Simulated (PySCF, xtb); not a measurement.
In(F)(vinyl)(NH2) (C2H5FInN), SMILES [NH2][In]([CH]=C)[F].

GFN2-xTB in xtb 6.7.1 at its own geometry gives an orbital gap of 2.83 eV and a dipole moment of 4.87 D.

Geometry optimised at B3LYP-D3(BJ)/def2-SVP. The structure was generated by enumeration; whether it is a known compound was not checked. The def2 effective core potentials stand for the cores of In; spin–orbit coupling is left out. The values are those of a single conformer.

Q: What does PySCF with PBE/def2-TZVP give? (The exact figures need the calculation; the answer reports its results.)

A: gap 3.81 eV (levels -6.02 and -2.21 eV), dipole 3.64 D.
